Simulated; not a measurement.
The numbers below are computed, except where a source is named.
Species: Fr4+. Configuration: [Hg] 6p3. Code: a radial shooting solver on a logarithmic mesh with Libxc functionals. Model: scalar-relativistic Kohn-Sham, SCAN, spin-polarised, spherical densities, finite nucleus; open shells are filled with parallel spins first (spin-orbit coupling, left out, can overturn this in heavy ions); meta-GGA in the generalised Kohn-Sham scheme; Fermi nuclear charge, rms radius 5.6951 fm.

Normalised radial functions P(r) = r R(r), r in bohr:

r         5d down    6s up
0.00104    0.0000   0.0524
0.001398   0.0000   0.0634
0.00188    0.0001   0.0756
0.002507   0.0002   0.0880
0.003371   0.0004   0.1001
0.004532   0.0010   0.1091
0.006093   0.0021   0.1116
0.008192   0.0046   0.1027
0.01101    0.0099   0.0767
0.01481    0.0206   0.0292
0.01991    0.0416  -0.0390
0.02677    0.0803  -0.1143
0.0357     0.1433  -0.1650
0.048      0.2380  -0.1502
0.06453    0.3486  -0.0372
0.08676    0.4225   0.1379
0.1166     0.3648   0.2401
0.1568     0.0965   0.1175
0.2108    -0.3223  -0.1857
0.2835    -0.6062  -0.3345
0.3811    -0.4283  -0.0545
0.5083     0.1993   0.3957
0.6834     0.8866   0.4453
0.9189     1.1451  -0.0990
1.235      0.8891  -0.7463
1.661      0.4560  -0.9155
2.233      0.1497  -0.6169
3.002      0.0288  -0.2351
4.036      0.0027  -0.0447
5.427      0.0001  -0.0035

5d down: eigenvalue -98.412 eV, 2 radial nodes at r = 0.169, 0.470 bohr, <r> = 1.02 bohr, 90 % of the charge inside 1.50 bohr. 6s up: eigenvalue -67.978 eV, 5 radial nodes at r = 0.0170, 0.0690, 0.177, 0.394, 0.881 bohr, <r> = 1.70 bohr, 90 % of the charge inside 2.40 bohr.

Empty levels of this run are not shown, since the potential may be unsettled where no density lies.

Time and hardware: the run behind this took 0.54 s (wall time) on one thread (processor not recorded).
